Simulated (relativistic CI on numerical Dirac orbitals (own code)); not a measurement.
**Rg LXXV: sensitivity of the levels to the model**

Base calculation: Dirac-Coulomb-Breit CI, orbitals from a KLI potential per configuration, model QED (radiative potential, 1s self-energy scaled to tabulated hydrogen-like ionisation energies up to Z = 110 and extrapolated), unscaled Slater integrals.

CI space (outside the closed core [Ar] 3d10): 4s2 4p6 4d, 4s2 4p6 4f, 4s2 4p5 4d2, 4s2 4p5 4d 4f, 4s 4p6 4d2, 4s 4p6 4d 4f, 4s2 4p6 5s, 4s2 4p6 5p, 4s2 4p5 4d 5s, 4s2 4p6 5d, 4s2 4p6 5f, 4s2 4p6 5g, 4s2 4p5 4d 5p, 4s 4p6 4f 5s, 4p6 4d2 4f, 4s2 4p5 4d 5d, 4s2 4p6 6s, 4p6 4d3, 4p5 4d4, 4p5 4d3 4f, 4p6 4d 4f2, 4p6 4f3, 4p5 4d2 4f2, 4p5 4d 4f3, 4p6 4f2 5s, 4s 4p6 4f2, 4s 4p5 4f3, 4s 4p6 4f 5p, 4s 4p5 4f2 5p, 4p6 4f2 5p. Double excitations out of closed p, d and f shells are left out; levels of such configurations are missing from the list, as are those of other unlisted configurations, and high levels can miss mixing partners. These lack a partner that the ground configuration has and come out too high: 4s2 4p5 4d 5s, 4s2 4p5 4d 5p, 4s2 4p5 4d 5d, 4s2 4p6 5d, 4s2 4p6 5f.

Variants: (1) valence Slater integrals scaled by 0.9; (2) one mean potential for all configurations; (3) non-relativistic limit. Shifts of the energy above 4s2 4p6 4d 2D_3/2, in eV, for the lowest level and the first level of each name with at least 55 % of one term (blank where a level changes its place among those of its configuration and J or its character, or is not in the variant):

```tsv
Level	Base	Δ(1)	Δ(2)	Δ(3)
4s2 4p6 4d 2D_3/2	0.000	0.000	0.000	0.000
4s2 4p6 4d 2D_5/2	156.746	+0.012	-0.001	-156.746
4s2 4p5 4d2 4D°_1/2	301.141	+1.252	-0.333	-46.209
4s2 4p5 4d2 4G°_9/2	452.560	+1.276	-0.331	-189.088
4s2 4p5 4d2 2H°_11/2	460.658	+0.440	-0.331	
4s2 4p5 4d2 2G°_9/2	475.001	-0.975	-0.332	
4s2 4p5 4d2 2P°_1/2	506.978	-4.270	-0.334	-229.535
4s2 4p6 4f 2F°_5/2	536.039	-4.402	-0.420	-167.184
4s2 4p6 4f 2F°_7/2	558.359	+0.501	-0.471	-189.504
4s2 4p5 4d2 4G°_11/2	608.402	+1.113	-0.328	
4s2 4p5 4d 4f 4G_5/2	787.574	+3.107	-0.743	-195.456
4s2 4p5 4d 4f 4D_1/2	805.802	+1.328	-0.746	-202.736
```

At this charge energies of transitions that change n are usually good to better than 1 %, and those within a shell (Δn = 0) to a few per cent.

Ionisation energy from the two ground configurations alone: base 5743.93 eV.

LS names give the leading component of a level, which can be under half, so a name can repeat, a term be missing and a line seem to break the LS rules.

Time and hardware: 4 timed runs behind this took 16 to 17 s of wall time each, on one thread of Intel Xeon Platinum 8375C (Ice Lake). The hosts were shared with other jobs, which can slow a run.
